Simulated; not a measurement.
Species: W IV. Configuration: [Xe] 4f14 5d3. Calculated with a radial shooting solver on a logarithmic mesh with Libxc functionals: Dirac Kohn-Sham, LDA (Slater exchange, Perdew-Wang correlation), spin-unpolarised, spherical densities, point nucleus; open shells fill j = l - 1/2 first.

Radial electron density D(r) = 4 pi r^2 rho(r):

r (bohr)   D(r) (e/bohr)
0.00079            5.462
0.0009123          6.835
0.001062           8.633
0.001236           10.86
0.001428           13.46
0.001662           16.78
0.00192            20.58
0.002235           25.37
0.002602           31.03
0.003005           37.24
0.003498           44.70
0.004072           53.03
0.004703           61.56
0.005475           70.96
0.006374           80.33
0.007361           88.65
0.00857            96.17
0.009897           101.5
0.01152            104.5
0.01341            104.7
0.01549            102.5
0.01803            98.55
0.02099            94.61
0.02425            92.84
0.02823            94.98
0.03286            102.2
0.03795            112.8
0.04418            125.0
0.05102            133.3
0.0594             134.8
0.06915            127.7
0.07986            116.4
0.09297            106.6
0.1082             105.6
0.125              113.1
0.1455             122.4
0.168              122.5
0.1956             108.1
0.2278             85.17
0.263              68.09
0.3062             64.03
0.3565             70.73
0.4117             75.76
0.4793             70.84
0.5579             56.41
0.6444             40.82
0.7501             28.35
0.8663             21.42
1.009              17.10
1.174              13.51
1.356              9.998
1.579              6.520
1.838              3.799
2.122              2.075
2.471              1.000
2.876             0.4337
3.322             0.1722
3.867            0.05375
4.466            0.01414
5.199           0.002562
6.053          0.0003225

D(r) has 4 maxima, at r = 0.0126, 0.0566, 0.156, 0.418 bohr, and minima at 0.0244, 0.102, 0.297 bohr, inside which lie 2.02, 11.08, 29.98 electrons.

Timing: the run behind this took 0.21 s (wall time) on one thread (processor not recorded).
